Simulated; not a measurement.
Reactions of `C[Se][InH2]`.

Isolated molecules relaxed with PBE0-D4/def2-TZVP; ΔE leaves out vibrations. CCSD(T)/CBS is the MP2 limit (def2-TZVPP, def2-QZVPP) plus CCSD(T) − MP2 in def2-TZVPP, frozen cores. This one scheme is used for every species, atoms too. DFT in def2-TZVPP. B3LYP here is the variant with VWN-RPA as its local correlation; programs differ in this. Open shells (•) are unrestricted, without spin–orbit coupling. Spin–orbit coupling would lower the free atoms: a little for C; clearly for Se; strongly for In. def2 core potentials past Kr. For Ga, In, Se outer-core shells are correlated without core-valence functions, so the limit isn't a true one: a few kJ/mol of doubt a bond, and 10 to 20 or more in all where bonds break to atoms. Scalar relativity is left out up to krypton. Each species was taken in one conformer, which may not be the lowest. Close contacts that the SMILES don't draw, and that count in the energies: In···N 2.39 Å in `N[SiH2][NH][InH2]`.

```json
{"reaction": "`C[Se][InH2]` + `OC(F)[SiH3]` → `C[Se]C(O)F` + `[SiH3][InH2]`", "CCSD(T)/CBS(def2) (kJ/mol)": "105"}
{"reaction": "`C[Se][InH2]` + `[SiH3][SeH]` → `C[Se][Se][SiH3]` + `[InH3]`", "CCSD(T)/CBS(def2) (kJ/mol)": "?"}
{"reaction": "`C[Se][InH2]` + `BC` → `C[BH][InH2]` + `C[SeH]`", "CCSD(T)/CBS(def2) (kJ/mol)": "132"}
{"reaction": "`C[Se][InH2]` + `N[SiH2]N` → `N[SiH2][NH][InH2]` + `C[SeH]`", "CCSD(T)/CBS(def2) (kJ/mol)": "?"}
{"reaction": "`C[Se][InH2]` + `[F][GaH2]` → `C[Se][GaH][F]` + `[InH3]`", "CCSD(T)/CBS(def2) (kJ/mol)": "12"}
{"reaction": "`C[Se][InH2]` + acetylene → `C#C[Se]C` + `[InH3]`", "CCSD(T)/CBS(def2) (kJ/mol)": "154"}
{"reaction": "`C[Se][InH2]` + silanol → `[SiH3][O][InH2]` + `C[SeH]`", "CCSD(T)/CBS(def2) (kJ/mol)": "53"}
{"reaction": "`C[Se][InH2]` + CH₃NH₂ → `C[NH][InH2]` + `C[SeH]`", "CCSD(T)/CBS(def2) (kJ/mol)": "?"}
{"reaction": "`C[Se][InH2]` → C• + 5 H• + In• + Se•", "CCSD(T)/CBS(def2) (kJ/mol)": "2302"}
{"reaction": "`C[Se][InH2]` + `CO[SiH2][SeH]` → `CO[SiH2][Se]C` + `[SeH][InH2]`", "CCSD(T)/CBS(def2) (kJ/mol)": "-12"}
```

Fill in the missing values. (Estimate.)

The program gave: `C[Se][InH2]` + `[SiH3][SeH]` → `C[Se][Se][SiH3]` + `[InH3]`: +104.6 kJ/mol; `C[Se][InH2]` + `N[SiH2]N` → `N[SiH2][NH][InH2]` + `C[SeH]`: +55.9 kJ/mol; `C[Se][InH2]` + CH₃NH₂ → `C[NH][InH2]` + `C[SeH]`: +94.6 kJ/mol.

Largest T1 diagnostic: 0.016, for `C[NH][InH2]`.

Wall-clock times of runs on species here (4 to 13 atoms): PBE0-D4/def2-TZVPP single point (23 runs), 0.4 to 14 s each on 2 to 4 threads, plus one NVIDIA H100 GPU for one of the runs; MP2/def2-QZVPP single point (16 runs), 4.3 to 56 s each on 2 to 4 threads, plus one NVIDIA H100 GPU for one of the runs; PBE0-D4/def2-TZVP relaxation (23 runs), 2.4 s to 6.5 min each on 2 to 4 threads, plus one NVIDIA H100 GPU for one of the runs; PBE0-D4/def2-TZVP vibrational analysis (21 runs), 6 s to 7.5 min each on 2 to 4 threads. They ran on various AMD EPYC and Arm Neoverse processors (where recorded). Some hosts and some GPUs were shared with other jobs. The program was a development build.
